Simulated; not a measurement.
A set of 12 reactions (group exchange), with CCSD(T)/CBS values in kJ/mol:

```tsv
reaction	ΔE
`F[Si](F)(S)Cl` + `C=CCCCC` → `C=C[Si](F)(F)Cl` + `CCCCS`	60.4
`[CH3][AlH][BH]S` + `C1CC1` → `[CH3][AlH][CH]1CC1` + `BS`	-28.7
`O=C([SeH])O[SiH3]` + `BN[SiH3]` → `[SiH3]NB[SeH]` + `O=CO[SiH3]`	-91.4
`OC[SiH2][SiH3]` + `O=COC=S` → `O=CO[SiH2]CO` + `[SiH3]C=S`	-132.1
`[CH3][GeH]([Cl])[Cl]` + `C1=COCC1` → `[Cl][GeH2][Cl]` + `CC1C=COC1`	42.3
`[AlH2][InH][Cl]` + `O[SiH2]N[SiH3]` → `O[SiH2]N[SiH2][AlH2]` + `[Cl][InH2]`	61.9
`F[BH][SnH2][SiH3]` + CH₃OH → `OCBF` + `[SiH3][SnH3]`	-17.3
`N[SiH](O)O` + `C=CCOC=C` → `C=C[Si](N)(O)O` + `C=CCO`	-53.1
`[NH2][Mo]([NH2])(=[S])=[S]` + CH₄ → `[CH3][Mo]([NH2])(=[S])=[S]` + NH₃	63.1
`O=C([SeH])O[SiH3]` + `C=NC` → `C=NC[SeH]` + `O=CO[SiH3]`	20.1
`NC([TeH])[SiH2]F` + `O[SiH2][SiH3]` → `O[SiH2][SiH2][SiH2]F` + `NC[TeH]`	14.8
`[CH3][GeH]([Cl])[Cl]` + `C=O` → `[CH3][GeH]([Cl])[CH]=O` + HCl	96.8
```

Gas-phase electronic energies from the program, PBE0-D4/def2-TZVP geometries. CBS: MP2 limit from def2 TZ/QZ plus the TZ coupled-cluster correction, frozen cores. This one scheme is used for every species. Functionals use def2-TZVPP. B3LYP here is the variant with VWN-RPA as its local correlation; programs differ in this. def2 core potentials past Kr. For Ge, In, Mo, Se, Sn, Te outer-core shells are correlated without core-valence functions, which leaves a few kJ/mol of doubt a bond. Scalar relativity is left out up to krypton. One conformer a species, not always the lowest.

Problem. Give the mean, mean absolute and largest difference (level minus CCSD(T)/CBS, kJ/mol) for: PBE-D4, PBE0-D4, B3LYP-D4, ωB97M-V, B2PLYP, r2SCAN, PBE0, HF/def2-TZVPP, SCS-MP2/def2-TZVPP, CCSD/def2-TZVPP, CCSD(T)/def2-TZVPP, SCS-MP2/def2-QZVPP, HF/CBS(def2), MP2/CBS(def2). (Estimate.)

Solution. The program gave:
| level | mean | mean absolute | largest |
| --- | --- | --- | --- |
| PBE-D4 | 6.4 | 9.8 | 43.1 |
| PBE0-D4 | 3.9 | 6.9 | 30.0 |
| B3LYP-D4 | 3.6 | 4.9 | 13.5 |
| ωB97M-V | 0.7 | 3.1 | -8.9 |
| B2PLYP | 2.8 | 4.0 | 10.9 |
| r2SCAN | 5.6 | 7.5 | 25.7 |
| PBE0 | 4.1 | 7.1 | 31.1 |
| HF/def2-TZVPP | -1.9 | 7.5 | 19.6 |
| SCS-MP2/def2-TZVPP | 0.6 | 3.1 | -5.6 |
| CCSD/def2-TZVPP | -1.2 | 1.6 | -4.8 |
| CCSD(T)/def2-TZVPP | 0.0 | 1.7 | 5.4 |
| SCS-MP2/def2-QZVPP | 0.4 | 3.4 | -9.3 |
| HF/CBS(def2) | -2.1 | 7.8 | 20.0 |
| MP2/CBS(def2) | 1.5 | 4.5 | 8.5 |

The largest T1 diagnostic in the set is 0.025, for `[CH3][Mo]([NH2])(=[S])=[S]` (customary mark 0.02).

CCSD(T)/CBS is a level of theory with its own doubt, and the functionals carry their triple-zeta basis error, so these figures describe this set and don't rank the functionals.

Wall times of runs on species here (2 to 18 atoms): PBE-D4/def2-TZVPP single point (45 runs), 0.25 to 12 s each on 2 to 4 threads, plus one NVIDIA H100 GPU for 2 of the runs; B97M-V/def2-TZVPP single point (31 runs), 0.7 to 15 s each on 2 to 4 threads; MP2/def2-QZVPP single point (36 runs), 6 to 45 s each on 2 to 4 threads, plus one NVIDIA H100 GPU for 3 of the runs; PBE0-D4/def2-TZVP vibrational analysis (31 runs), 1.5 s to 4.7 min each on 2 to 4 threads. They ran on various AMD EPYC, Arm Neoverse and Intel Xeon processors (where recorded). Some hosts and some GPUs were shared, and the program was a development build.
